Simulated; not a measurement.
`CC(C)(C)[O][In]([F])[Cl]` and `COC(C)(C)C` differ in one atom or group.

PBE0-D4/def2-TZVP geometries, multiplicity 1. Each molecule was computed in one conformer, which needn't be the lowest.

Elements past krypton have def2 core potentials.

| property | `CC(C)(C)[O][In]([F])[Cl]` |
| --- | --- |
| HOMO–LUMO gap (PBE0/def2-TZVPP) / eV | 5.83 |
| HOMO–LUMO gap (ωB97M-V/def2-TZVPP) / eV | 10.14 |
| size of the dipole moment (ωB97M-V/def2-TZVPP) / D | 3.28 |
| LUMO energy (PBE/def2-TZVPP) / eV | -3.32 |
| HOMO energy (PBE0/def2-TZVPP) / eV | -8.27 |
| size of the dipole moment (B3LYP/def2-TZVPP) / D | 3.42 |

What does the change do to each property? (An estimate is asked.)

Computed: 
```
                                          property  `COC(C)(C)C`  shift
              HOMO–LUMO gap (PBE0/def2-TZVPP) / eV          8.36   2.53
           HOMO–LUMO gap (ωB97M-V/def2-TZVPP) / eV         12.18   2.04
size of the dipole moment (ωB97M-V/def2-TZVPP) / D          1.21  -2.07
                 LUMO energy (PBE/def2-TZVPP) / eV          0.33   3.65
                HOMO energy (PBE0/def2-TZVPP) / eV         -7.24   1.03
  size of the dipole moment (B3LYP/def2-TZVPP) / D          1.20  -2.22
```

With PBE0 the HOMO rises by 1.03 eV and the LUMO rises by 3.55 eV, so the gap widens by about 2.52 eV. PBE moves the HOMO by 1.10 eV and ωB97M-V by 0.99 eV. Dipoles are sizes alone; their direction can turn.

B3LYP here is the variant with VWN-RPA as its local correlation; programs differ in this.

Positive LUMOs are unbound, so they and the gaps depend on the basis.

Wall-clock times of runs on species here (17 to 18 atoms): PBE0-D4/def2-TZVPP single point (2 runs), 2.1 to 2.6 s each; B97M-V/def2-TZVPP single point (2 runs), 3.1 to 4.1 s each; wB97M-V/def2-TZVPP single point (2 runs), 5.5 to 7 s each; PBE0-D4/def2-TZVP relaxation (2 runs), 8.6 to 55 s each. They ran on one NVIDIA H100 GPU, with 2 threads of AMD EPYC 7R13 (where recorded). Some hosts and some GPUs were shared, and the program was a development build.
